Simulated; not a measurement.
Q: Spin polarisation of the 3p3 shell in neutral phosphorus. Start: [Ne] 3s2 3p(up 1.5, down 1.5); electrons of 3p are moved from spin down to spin up, other shells keep equal spins. Calculated with a radial shooting solver on a logarithmic mesh with Libxc functionals: non-relativistic Kohn-Sham, r2SCAN, spin-polarised, spherical densities, point nucleus; meta-GGA in the generalised Kohn-Sham scheme. Estimate the energy gained and the exchange splitting at a moment of 3 Bohr magnetons.

A: At moment 3 the spin-polarisation energy is -2.471 eV and the 3p exchange splitting 3.434 eV, that is 1.145 eV per Bohr magneton; E = -I m^2/4 would give I = 1.098 eV.

Time and hardware: of two timed runs behind this, the shorter needed 0.08 s of wall time and the longer 0.09 s, on one thread (processor not recorded).
